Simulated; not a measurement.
Cost and result up the ladder for fac-Cr(formylacetonate)3 (C12H15CrO6) (34 atoms). The state is a quartet with charge 0. Geometry: PBE-D4/def2-SVP.

```xyz
34

Cr    0.4065   -0.2482    0.4313
O     0.9297    0.5899    2.1285
C     1.2989    1.8032    2.2628
C     1.3860    2.7893    1.2665
C     1.0586    2.5539   -0.0912
C     1.1616    3.6721   -1.1019
O     0.6654    1.4291   -0.5571
H     1.5778    2.1013    3.3014
H     1.7208    3.7918    1.5657
H     1.8626    3.3735   -1.9083
H     1.5018    4.6229   -0.6528
H     0.1727    3.8234   -1.5813
O     0.1829   -1.9592    1.3686
C    -0.8880   -2.3445    1.9441
C    -2.1170   -1.6682    2.0125
C    -2.3395   -0.3988    1.4251
C    -3.6942    0.2612    1.5339
O    -1.4557    0.2675    0.7834
H    -0.8234   -3.3376    2.4493
H    -2.9412   -2.1560    2.5504
H    -3.5871    1.2337    2.0573
H    -4.4312   -0.3639    2.0703
H    -4.0724    0.4887    0.5163
O     2.2889   -0.6984    0.1002
C     2.7185   -1.3585   -0.9029
C     1.9720   -1.8727   -1.9756
C     0.5681   -1.7231   -2.0883
C    -0.1632   -2.2962   -3.2797
O    -0.1673   -1.1195   -1.2329
H     3.8195   -1.5409   -0.9136
H     2.5126   -2.4164   -2.7621
H    -0.9258   -3.0211   -2.9277
H     0.5143   -2.7954   -3.9962
H    -0.7132   -1.4830   -3.7961
```

The program on 2 threads of AMD EPYC 7R13 on a shared host and a share (18 GiB) of an NVIDIA H100 80GB HBM3. Times are rough, and most runs start from the orbitals of an earlier one. PBE0-D4/def2-TZVP serves as the yardstick here, not as an exact answer. Differences are given only for rows in sets of like size (and for xTB, whose basis is part of the method), since another set adds its own error. Binding counts from free atoms at the same level (Cr septet, O triplet, C triplet, H doublet; other spins of the atoms weren't run), without zero-point energy or a counterpoise term.

The 6-31G sets use Cartesian d functions. B3LYP takes the VWN-RPA correlation. Correlated methods freeze 23 core orbitals; core or outer-core shells of Cr are correlated, in sets that lack core-valence functions. The rows differ in basis, and correlated rows in double-zeta sets carry the largest basis error. Single mean-field runs in def2-TZVP are fitted with def2-universal-jkfit.

Correlated methods converge slowly with the basis, most of all in double-zeta sets.

| level | functions | binding energy per atom (eV) | difference from PBE0-D4/def2-TZVP (eV) |
| --- | --- | --- | --- |
| revPBE-D4/def2-TZVP | 693 | 4.77 | 0.02 |
| HF/6-31G | 221 | 3.11 | – |
| HF/STO-3G | 123 | 3.95 | – |
| PBE-D4/def2-SVP | 358 | 5.00 | – |
| B3LYP-D4/6-31G | 221 | 4.65 | – |
| B97M-V/def2-TZVP (with forces) | 693 | 4.73 | -0.03 |
| r2SCAN-D4/def2-TZVP | 693 | 4.77 | 0.01 |
| PBE0-D4/def2-SVP | 358 | 4.83 | – |
| PBE0-D4/def2-TZVP | 693 | 4.75 | 0.00 |
| PBE-D4/def2-TZVP (with forces) | 693 | 4.91 | 0.16 |
| LDA (SPW92)/def2-TZVP | 693 | 5.54 | 0.78 |
| MP2/def2-SVP | 358 | 4.62 | – |

(1) Estimate how long each takes.

## Answers

(1) HF/STO-3G 1.9 s; HF/6-31G 2.4 s; B3LYP-D4/6-31G 3.7 s; PBE-D4/def2-SVP 4.3 s; PBE0-D4/def2-SVP 5 s; LDA (SPW92)/def2-TZVP 5 s; MP2/def2-SVP 5 s; PBE0-D4/def2-TZVP 6 s; revPBE-D4/def2-TZVP 8 s; PBE-D4/def2-TZVP (with forces) 8 s; r2SCAN-D4/def2-TZVP 9 s; B97M-V/def2-TZVP (with forces) 16 s. On shared hardware such times vary by a factor of up to 3.
